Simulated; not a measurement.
Telling isomers of CH7B2N+ apart by their spectra

These gas-phase data were calculated for one isomer of CH7B2N+ at PBE0-D3(BJ)/def2-SVP (harmonic, unscaled wavenumbers; equilibrium rotational constants with average atomic masses):

```
rotational constants            : 33.27, 2.938, 2.788 GHz
all wavenumbers above 1500 cm⁻¹ : 3551, 3508, 3432, 3152, 3110, 3018, 2664, 1618, 1612
```

Candidates:

(1) the doublet with the links of `B[NH2+]B[CH2]`
(2) the doublet with the links of `C[B]B[NH3+]`

Which structure fits?

Candidate (2). 1 mode lies between 2350 and 2900 cm⁻¹, one for each B–H bond, while (1) has 3.

The same quantities for all candidates:

|  | rotational constants (GHz) | wavenumbers above 1500 cm⁻¹ | E above the lowest, PBE0-D3(BJ)/def2-SVP (kcal/mol) |
| --- | --- | --- | --- |
| (1) | 17.53, 4.533, 4.318 | 3529, 3442, 3267, 3160, 2821, 2733, 2669, 1583 | 10.6 |
| (2) | 33.27, 2.938, 2.788 | 3551, 3508, 3432, 3152, 3110, 3018, 2664, 1618, 1612 | 0.0 |

Harmonic stretches to hydrogen usually lie a few per cent above observed fundamentals. Each candidate is one conformer. Open shells are spin-unrestricted. Programs: an electronic-structure code.

Cost: 4 timed runs behind this (inputs of 11 atoms) took 38 s to 3.3 min of wall time each, on 2 threads of Intel Xeon Platinum 8259CL (Skylake/Cascade Lake). Launch command: `dft run input.yaml --threads 2 --pin off --max-ram 4350MiB --events-out events.jsonl --progress --plain --runs-dir runs`. The hosts were shared, and the program was a development build.
